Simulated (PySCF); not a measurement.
Predicted microwave data (PySCF 2.14.0, PBE0-D3(BJ)/def2-SVP geometry optimisation, gas phase) for one isomer of C6H11NO2:

```
Rotational constants : A = 2726, B = 781.6, C = 635.8 MHz
Dipole components    : |μa| = 1.40 D, |μb| = 3.15 D, |μc| = 0.37 D
Inertial defect      : -37.12 u·Å²
κ                    : -0.86
```

Question: Which structure is it? (One computed conformer of each.)
A. `[O:1]=[N+:2]([O-:3])[CH:4]1[CH2:5][CH2:6][CH2:7][CH2:8][CH2:9]1` with O1–N2–C4–C5 -61°, N2–C4–C5–C6 178°, C4–C5–C6–C7 -55°, C5–C6–C7–C8 55°, C6–C7–C8–C9 -55°
B. `[CH3:1][O:2][C@@H:3]1[CH:4]=[N:5][C@@H:6]([O:7][CH3:8])[CH2:9]1` with C1–O2–C3–C4 -173°, N5–C6–O7–C8 -66°, O2–C3–C4–N5 -138°, C4–N5–C6–O7 -100°, N5–C6–C9–C3 -25°, O2–C3–C9–C6 142°
C. `[CH2:1]=[CH:2][CH2:3][NH:4][C:5](=[O:6])[CH2:7][O:8][CH3:9]` with C1–C2–C3–N4 125°, C2–C3–N4–C5 117°, C3–N4–C5–O6 2°, N4–C5–C7–O8 2°, C5–C7–O8–C9 180°

Answer: C. It is C=CCNC(=O)COC, an asymmetric top, point group C1. The candidates at the same level (rigid rotor, commonest isotopes):

| SMILES | A (MHz) | B (MHz) | C (MHz) | μa (D) | μb (D) | μc (D) | Δ (u·Å²) | point group | rotor |
| --- | --- | --- | --- | --- | --- | --- | --- | --- | --- |
| O=[N+]([O-])C1CCCCC1 | 3317 | 1085 | 976.9 | 3.98 | 0.00 | 0.66 | -101.05 | Cs | near-prolate asymmetric top |
| C=CCNC(=O)COC | 2726 | 781.6 | 635.8 | 1.40 | 3.15 | 0.37 | -37.12 | C1 | asymmetric top |
| CO[C@@H]1C=N[C@@H](OC)C1 | 4381 | 918.0 | 829.1 | 0.79 | 1.47 | 0.30 | -56.29 | C1 | near-prolate asymmetric top |

`CO[C@@H]1C=N[C@@H](OC)C1` has A 61 % too high; `O=[N+]([O-])C1CCCCC1` has C 54 % too high. No structure here is proved a minimum.

Cost: 3 timed runs behind this (PBE0-D3(BJ)/def2-SVP geometry optimisation; inputs of 20 atoms) needed 1.9 to 5.2 min of wall time each, on one thread of AMD EPYC 7R43 or Arm Neoverse V1 (where recorded). Some hosts were shared with other jobs.
